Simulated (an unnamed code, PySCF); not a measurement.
Energy difference 2 R1 + R2 + 2 R3 → 4 P1 + P2, each structure at its B3LYP-D3(BJ)/def2-TZVP stationary point, reached from a drawn start (curvature not checked).
R1: CH4 (SMILES C), charge 0, multiplicity 1.
P1: H2 (SMILES [H][H]), charge 0, multiplicity 1.
R2: H2O (SMILES O), charge 0, multiplicity 1.
R3, SiH4 (SMILES [SiH4]) (charge 0, multiplicity 1):
```xyz
5

Si     0.000     0.000     0.000
H      0.855     0.855     0.855
H     -0.855    -0.855     0.855
H     -0.855     0.855    -0.855
H      0.855    -0.855    -0.855
```
P2: C2H10OSi2 (SMILES C[SiH](C)O[SiH3]), charge 0, multiplicity 1.

P less R. No zero-point or thermal terms. One arrangement of each flexible species, with no search for the lowest.

Correlated levels freeze the cores. CBS(a, b) extrapolates the correlation energy as X⁻³ and adds the Hartree–Fock energy of set b.

Run with the unnamed code with Gaussian orbitals; PySCF for the D3/D4 terms. No computed number here is a measurement.

Task: Give the reaction energy at the level B3LYP-D3(BJ)/def2-TZVPP.

Result: -24.6 kcal/mol

Task: Give the reaction energy at the level MP2/cc-pV(T+d)Z.

Result: -31.1 kcal/mol

Task: What is the computed reaction energy (MP2/CBS(cc-pV(T+d)Z, cc-pV(Q+d)Z) + ΔCCSD(T)/cc-pV(T+d)Z)?

Result: -26.5 kcal/mol
